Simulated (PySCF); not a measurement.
Isomers of C5H12Si. Computed with TDDFT wB97X-D/def2-SVPD, vertical, gas phase, core orbitals frozen in the response (PySCF 2.14.0, density-fitted response routines). Geometries: PBE0-D3(BJ)/def2-SVP; one conformer of each isolated species. Triplets are in the Tamm–Dancoff approximation.

A. `C[SiH2]C1CCC1`
B. `C[C@H]1CC[SiH2]C1`
C. `CC(C)=CC[SiH3]`
D. `CC[C@@H]1CC[SiH2]1`

Lowest singlet levels (six at most, fewer where fewer were computed) with oscillator strengths:

1. 196 nm (f 0.077); 191 nm (f 0.391); 175 nm (f 0.020); 168 nm (f 0.011); 167 nm (f 0.006); 161 nm (f 0.001); T1 4.11 eV
2. 158 nm (f 0.003); 155 nm (f 0.002); 146 nm (f 0.037); 145 nm (f 0.009); 144 nm (f 0.017); 144 nm (f 0.071); T1 7.66 eV
3. 157 nm (f 0.014); 152 nm (f 0.105); 149 nm (f 0.044); 149 nm (f 0.048); 147 nm (f 0.008); 144 nm (f 0.003); T1 7.53 eV
4. 178 nm (f 0.032); 164 nm (f 0.044); 163 nm (f 0.042); 157 nm (f 0.011); 153 nm (f 0.006); 151 nm (f 0.012); T1 6.56 eV

Task: Which spectrum belongs to which structure?

Result: 1 = C, 2 = A, 3 = B, 4 = D.
- A: S1 at 7.85 eV, HOMO→LUMO (70%), HOMO→LUMO+1 (16%); Löwdin shares by element: HOMO carbon 48% or more, silicon 17% (atoms not listed hold the other 35%); LUMO silicon 27%, carbon 24% or more, hydrogen 6% or more (atoms not listed hold the other 43%); HOMO -9.65 and LUMO 2.23 eV.
- B: S1 at 7.88 eV, HOMO→LUMO (82%); Löwdin shares by element: HOMO carbon 52% or more, silicon 22% (atoms not listed hold the other 26%); LUMO silicon 25%, carbon 22% or more (atoms not listed hold the other 53%); HOMO -9.94 and LUMO 2.18 eV.
- C: S1 at 6.34 eV, HOMO→LUMO (67%), HOMO→LUMO+1 (20%); Löwdin shares by element: HOMO carbon 75% or more (atoms not listed hold the other 25%); LUMO silicon 28%, carbon 24% or more, hydrogen 7% or more (atoms not listed hold the other 41%); HOMO -8.26 and LUMO 1.94 eV.
- D: S1 at 6.98 eV, HOMO→LUMO (86%); Löwdin shares by element: HOMO carbon 43% or more, silicon 20%, hydrogen 6% or more (atoms not listed hold the other 31%); LUMO silicon 31%, hydrogen 21% or more, carbon 11% or more (atoms not listed hold the other 37%); HOMO -9.42 and LUMO 2.02 eV.
A and B have S1 within 0.03 eV of each other; their strongest listed levels stand at 8.63 eV (f 0.071) and 8.14 eV (f 0.105).

Time and hardware: 4 timed runs behind this (TDDFT wB97X-D/def2-SVPD; inputs of 18 atoms) took 75 s to 4.9 min of wall time each, on one thread of Arm Neoverse N1 (where recorded). Some hosts were shared with other jobs.
